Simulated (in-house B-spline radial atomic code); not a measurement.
Successive ionisation energies of uranium; each step leads to the configuration of the next row (after the last: [Xe] 4f14 5d10 6s2 6p1/2(2) 6p3/2(3)). Dirac energy differences include first-order Breit, QED and recoil terms. NIST's values go from ground level to ground level; the uncertainty of those that are theory runs from under 0.1 % in few-electron ions to several per cent in heavy many-electron ones. Computed with a radial B-spline atomic code at the basis-set limit: Dirac-Hartree-Fock, jj configuration that fills j = l - 1/2 first, finite nuclei.

Some pairs differ by more than the removed electron.

A number in brackets counts the electrons of a j subshell.

```json
{"ion": "U", "configuration": "[Rn] 5f5/2(3) 6d3/2(1) 7s2", "ionisation energy (eV)": "4.97", "tabulated value (eV)": "6.19405", "tabulated kind": "measured", "computed minus tabulated (eV)": "-1.22", "highest orbital": "7s1/2", "largest mean radius (bohr)": "4.3762"}
{"ion": "U+", "configuration": "[Rn] 5f5/2(3) 7s2", "ionisation energy (eV)": "?", "tabulated value (eV)": "?", "tabulated kind": "measured", "computed minus tabulated (eV)": "?", "highest orbital": "?", "largest mean radius (bohr)": "?"}
{"ion": "U2+", "configuration": "[Rn] 5f5/2(4)", "ionisation energy (eV)": "16.87", "tabulated value (eV)": "19.8", "tabulated kind": "measured", "computed minus tabulated (eV)": "-2.93", "highest orbital": "5f5/2", "largest mean radius (bohr)": "1.9177"}
{"ion": "U3+", "configuration": "[Rn] 5f5/2(3)", "ionisation energy (eV)": "30.36", "tabulated value (eV)": "36.7", "tabulated kind": "measured", "computed minus tabulated (eV)": "-6.34", "highest orbital": "5f5/2", "largest mean radius (bohr)": "1.8528"}
{"ion": "U4+", "configuration": "[Rn] 5f5/2(2)", "ionisation energy (eV)": "?", "tabulated value (eV)": "?", "tabulated kind": "tabulated theory", "computed minus tabulated (eV)": "?", "highest orbital": "?", "largest mean radius (bohr)": "?"}
{"ion": "U5+", "configuration": "[Rn] 5f5/2(1)", "ionisation energy (eV)": "61.24", "tabulated value (eV)": "62", "tabulated kind": "semi-empirical", "computed minus tabulated (eV)": "-0.76", "highest orbital": "5f5/2", "largest mean radius (bohr)": "1.7331"}
{"ion": "U6+", "configuration": "[Xe] 4f14 5d10 6s2 6p6", "ionisation energy (eV)": "88.45", "tabulated value (eV)": "89", "tabulated kind": "tabulated theory", "computed minus tabulated (eV)": "-0.55", "highest orbital": "6p3/2", "largest mean radius (bohr)": "1.6809"}
```

(1) Fill in the row of U+.

(2) Fill in the row of U4+.

(3) Where is the largest jump?

(4) How far is this level of theory from the measured and semi-empirical values?

Results:

(1) ionisation energy (eV): 11.91; tabulated value (eV): 11.6; computed minus tabulated (eV): 0.31; highest orbital: 7s1/2; largest mean radius (bohr): 3.8783.

(2) ionisation energy (eV): 45.23; tabulated value (eV): 46; computed minus tabulated (eV): -0.77; highest orbital: 5f5/2; largest mean radius (bohr): 1.7904.

(3) From U to U+, by a factor of 2.40 (4.9709 to 11.912 eV); the highest orbital goes from 7s1/2 to 7s1/2.

(4) Over those 5 rows the differences run from -6.34 to +0.312 eV (mean absolute value 2.3 eV). The calculation leaves out correlation and, in open shells, the multiplet splittings that an average leaves out.

Cost: 8 timed runs behind this needed 1.2 to 1.8 s of wall time each (median 1.6 s), on one thread (processor not recorded).
